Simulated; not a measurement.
Reactions of `O[SiH2][Se][SiH3]`.

Gas-phase electronic energies from the program, PBE0-D4/def2-TZVP geometries. CCSD(T)/CBS is the MP2 limit (def2-TZVPP, def2-QZVPP) plus CCSD(T) − MP2 in def2-TZVPP, frozen cores. This one scheme is used for every species. For Se outer-core shells are correlated without core-valence functions, which leaves a few kJ/mol of doubt a bond. Scalar relativity is left out up to krypton. One conformer a species, not always the lowest.

Order these by ΔE at CCSD(T)/CBS, lowest first. (Best estimate.)
A. `O[SiH2][Se][SiH3]` + `CC(N)N` → `CC(N)N[SiH3]` + `O[SiH2][SeH]`
B. `O[SiH2][Se][SiH3]` + `[CH3][Al]([OH])[SiH3]` → `[CH3][Al]([SiH3])[O][SiH3]` + `O[SiH2][SeH]`
C. `O[SiH2][Se][SiH3]` + `[AlH3]` → `[AlH2][Se][SiH3]` + silanol
D. `O[SiH2][Se][SiH3]` + `[NH2][AlH][OH]` → `[OH][AlH][NH][SiH3]` + `O[SiH2][SeH]`
E. `O[SiH2][Se][SiH3]` + `CO[SiH2]N` → `CO[SiH2]N[SiH2]O` + `[SiH3][SeH]`
F. `O[SiH2][Se][SiH3]` + `BC(C)F` → `BC(F)C[SiH3]` + `O[SiH2][SeH]`

C (-60.2 kJ/mol), B (-40.4 kJ/mol), E (+2.1 kJ/mol), D (+15.2 kJ/mol), A (+23.3 kJ/mol), F (+74.8 kJ/mol).

Largest T1 diagnostic: 0.013, for `[CH3][Al]([OH])[SiH3]`.

Wall times of runs on species here: PBE0-D4/def2-TZVP vibrational analysis (12 runs), 6 s to 5.4 min each. They ran on 2 to 4 threads of various Arm Neoverse and Intel Xeon processors (where recorded). Some shared hosts; development build.
